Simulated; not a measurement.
A set of 12 reactions (bond dissociation), with CCSD(T)/CBS values in kJ/mol:

```json
{"reaction": "`O[SiH2]CBr` → Br• + `[CH2][SiH2]O`•", "ΔE": "315.7"}
{"reaction": "`FC(F)(Cl)Br` → Br• + `F[C](F)Cl`•", "ΔE": "298.5"}
{"reaction": "`[OH][SnH3]` → H• + `[OH][SnH2]`•", "ΔE": "336.0"}
{"reaction": "`[GeH3][I]` → `[GeH3]`• + I•", "ΔE": "328.2"}
{"reaction": "`C#COC=O` → `C#CO[C]=O`• + H•", "ΔE": "455.4"}
{"reaction": "`C[O][GeH2][OH]` → `[OH][GeH2]`• + `C[O]`•", "ΔE": "418.9"}
{"reaction": "`C[NH][Ga]([SH])[Cl]` → `[SH][Ga][Cl]`• + `C[NH]`•", "ΔE": "373.7"}
{"reaction": "`C#COC[SiH3]` → `[CH2][SiH3]`• + `C#C[O]`•", "ΔE": "209.4"}
{"reaction": "`[F][Ge]([F])([I])[I]` → `[F][Ge]([F])[I]`• + I•", "ΔE": "308.6"}
{"reaction": "`C[O][GaH][OH]` → `C[O][Ga][OH]`• + H•", "ΔE": "369.2"}
{"reaction": "`CB(O)F` → H• + `CB([O])F`•", "ΔE": "519.8"}
{"reaction": "`C=C[Si](N)(N)Br` → Br• + `C=C[Si](N)N`•", "ΔE": "455.2"}
```

Gas-phase electronic energies from the program, PBE0-D4/def2-TZVP geometries. CCSD(T)/CBS adds triple-zeta CCSD(T) − MP2 to the extrapolated MP2 energy (def2 sets, frozen cores). Small cases extrapolate CCSD(T) itself. Functionals use def2-TZVPP. B3LYP here is the variant with VWN-RPA as its local correlation; programs differ in this. No spin–orbit coupling; open shells (•) take unrestricted orbitals. Spin–orbit coupling would lower the free atoms: clearly for Br; strongly for I. Elements past krypton have def2 core potentials. Bonds to Br, Ga, Ge, I, Sn are less sure, by a few kJ/mol each and by 10 to 20 or more in all where they break to atoms, as the def2 sets lack core-valence functions. Scalar relativity is left out up to krypton. Each species was taken in one conformer, which may not be the lowest.

Question: Give the mean, mean absolute and largest difference (level minus CCSD(T)/CBS, kJ/mol) for: PBE-D4, r2SCAN-D4, PBE0-D4, B3LYP-D4, ωB97X-V, ωB97M-V, B2PLYP, PBE, r2SCAN, B3LYP, CCSD/def2-TZVPP, HF/def2-QZVPP, HF/CBS(def2), CCSD/CBS(def2). (Estimate.)

Answer: The calculation gave: 
```tsv
level	mean	mean absolute	largest
PBE-D4	-25.6	25.7	-45.5
r2SCAN-D4	-31.3	31.3	-59.4
PBE0-D4	-23.8	23.8	-40.9
B3LYP-D4	-29.8	29.8	-46.4
ωB97X-V	-13.1	13.1	-21.4
ωB97M-V	-15.7	15.7	-33.9
B2PLYP	-24.9	24.9	-35.8
PBE	-31.6	31.6	-52.7
r2SCAN	-32.8	32.8	-62.0
B3LYP	-39.5	39.5	-63.4
CCSD/def2-TZVPP	-21.8	21.8	-33.4
HF/def2-QZVPP	-125.5	125.5	-160.3
HF/CBS(def2)	-125.5	125.5	-160.4
CCSD/CBS(def2)	-7.7	7.8	-15.1
```

The largest T1 diagnostic in the set is 0.023, for `C#C[O]`• (customary mark 0.045).

CCSD(T)/CBS is a level of theory with its own doubt, and the functionals carry their triple-zeta basis error, so these figures describe this set and don't rank the functionals.

Wall-clock times of runs on species here (4 to 13 atoms): PBE-D4/def2-TZVPP single point (27 runs), 0.7 to 11 s each on 2 to 4 threads, plus one NVIDIA H100 GPU for one of the runs; B97M-V/def2-TZVPP single point (24 runs), 2 to 20 s each on 2 to 4 threads; MP2/def2-QZVPP single point (21 runs), 4.8 to 65 s each on 2 to 4 threads, plus one NVIDIA H100 GPU for 3 of the runs; PBE0-D4/def2-TZVP vibrational analysis (23 runs), 6.5 s to 6.8 min each on 2 to 4 threads, plus one NVIDIA H100 GPU for one of the runs. They ran on various AMD EPYC, Arm Neoverse and Intel Xeon processors (where recorded). Some hosts and some GPUs were shared, and the program was a development build.
